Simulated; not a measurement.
Reactions of C$_{2}$H$_{6}$BFO, SMILES `OCBCF`.

Program: an electronic-structure code. Geometries: PBE0-D4/def2-TZVP. ΔE: electronic, gas phase. CCSD(T)/CBS adds triple-zeta CCSD(T) − MP2 to the extrapolated MP2 energy (def2 sets, frozen cores). This one scheme is used for every species. Functionals use def2-TZVPP. Triplets are unrestricted, without spin–orbit coupling. def2 core potentials past Kr. For Ge, I, Sn outer-core shells are correlated without core-valence functions, which leaves a few kJ/mol of doubt a bond. Scalar relativity is left out up to krypton. One conformer a species, not always the lowest. Close contacts that the SMILES don't draw, and that count in the energies: B···O 1.70 Å in `OCBCF`; O···B 1.68 Å in `BCO`.

```tsv
reaction	B2PLYP (eV)	ωB97M-V (eV)	PBE0-D4 (eV)	MP2/CBS(def2) (eV)	CCSD(T)/CBS(def2) (eV)
`OCBCF` + HI → `FCBI` + CH₃OH	-0.81	-0.70	-0.78	-0.87	-0.82
`OCBCF` + `[GeH3][GeH3]` → `F[CH2][GeH2][GeH3]` + `BCO`	0.29	0.31	0.31	0.26	0.28
`OCBCF` + HCl → `FCBCl` + CH₃OH	-1.07	-0.98	-1.01	-1.01	-1.00
`OCBCF` + H–F → `FCBCF` + H₂O	-0.18	-0.14	-0.12	-0.02	-0.10
`OCBCF` + `[SnH4]` → `FC[BH][SnH3]` + CH₃OH	0.01	0.09	0.03	-0.02	-0.04
`OCBCF` + H₂ → `CBCO` + H–F	-1.29	-1.23	-1.29	-1.38	-1.35
`OCBCF` + H₂ → `CBCF` + H₂O	-1.37	-1.30	-1.33	-1.37	-1.37
`OCBCF` → `[CH2]` (triplet) + `OBCF`	2.31	2.51	2.48	2.55	2.44
`OCBCF` + H₂ → `BCO` + `CF`	-0.27	-0.20	-0.22	-0.20	-0.23
`OCBCF` + H₂O → `OBCF` + CH₃OH	-1.56	-1.46	-1.44	-1.41	-1.44
```

Largest T1 diagnostic: 0.013, for `[SnH4]`.

Wall-clock times of runs on species here (2 to 11 atoms): PBE0-D4/def2-TZVPP single point (20 runs), 0.05 to 6 s each; PBE0-D4/def2-TZVP vibrational analysis (18 runs), 0.15 s to 3.1 min each. They ran on 2 to 4 threads of various AMD EPYC, Arm Neoverse and Intel Xeon processors (where recorded). Some hosts were shared with other jobs. The program was a development build.
